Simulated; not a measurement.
`N=C=[CH][GaH][SiH3]` + `[SiH3]S` → `[SiH3][S][GaH][SiH3]` + `C=C=N`  (ligand exchange at a Ga–C bond)

Program: an electronic-structure code. Geometries: PBE0-D4/def2-TZVP. ΔE: electronic, gas phase. CCSD(T)/CBS is the MP2 limit (def2-TZVPP, def2-QZVPP) plus CCSD(T) − MP2 in def2-TZVPP, frozen cores. This one scheme is used for every species. Functionals use def2-TZVPP. For Ga outer-core shells are correlated without core-valence functions, which leaves a few kJ/mol of doubt a bond. Scalar relativity is left out up to krypton. One conformer a species, not always the lowest.

```csv
level,ΔE (kcal/mol),difference from CCSD(T)/CBS
B97M-V,-16.7,0.2
r2SCAN0-D4,-17.1,-0.2
ωB97M-V,-16.9,0.0
B2PLYP,-16.2,0.7
PBE,-16.2,0.7
revPBE,-16.2,0.7
r2SCANh,-16.7,0.2
LC-ωPBE,-16.7,0.2
CCSD/def2-TZVPP,-16.6,0.3
MP2/def2-QZVPP,-16.0,0.9
CCSD(T)/CBS,-16.9,0
```

Question: What do rigid-rotor, harmonic-oscillator terms from PBE0-D4/def2-TZVP frequencies (298.15 K, 1 bar) make of the CCSD(T)/CBS value? (Estimate.)

Answer: Computed: ΔZPE = +1.5 kcal/mol, ΔH = -15.2 kcal/mol, ΔS = -2 J/(mol·K), ΔG = -15.1 kcal/mol. Modes under 50 cm⁻¹ make the entropy rough.

Largest T1 diagnostic among the species: 0.015.

Leaving LDA and LC-ωPBE aside and taking each functional with its dispersion term where it has one, the values, not all of them listed here, spread over 1.9 kcal/mol, from BHLYP-D4 to B2PLYP. LDA lies +0.7 kcal/mol from PBE without D4. From BLYP to BHLYP (50 % exact exchange), in def2-TZVPP and without D4, ΔE moves by −1.3 kcal/mol. In def2-TZVPP, CCSD(T) changes the Hartree–Fock value by +1.9 kcal/mol (the triples alone add +0.3 kcal/mol) and MP2 changes it by +2.5 kcal/mol.

CCSD(T)/CBS has its own doubt, a few kJ/mol and more with outer-core shells, so smaller differences from it don't rank the levels.

Wall-clock times of runs on species here (6 to 11 atoms): LC-wPBE/def2-TZVPP single point (3 runs), 0.65 to 2.9 s each on 4 threads; r2SCAN0-D4/def2-TZVPP single point (4 runs), 1.1 to 6 s each on 2 to 4 threads; PBE0-D4/def2-TZVP relaxation (4 runs), 7.5 to 79 s each on 2 to 4 threads; CCSD(T)/def2-QZVPP single point, 54 s on 4 threads. They ran on AMD EPYC 9R45 or Arm Neoverse V2 (where recorded). Some hosts were shared, so the times are rough. The program was a development build.
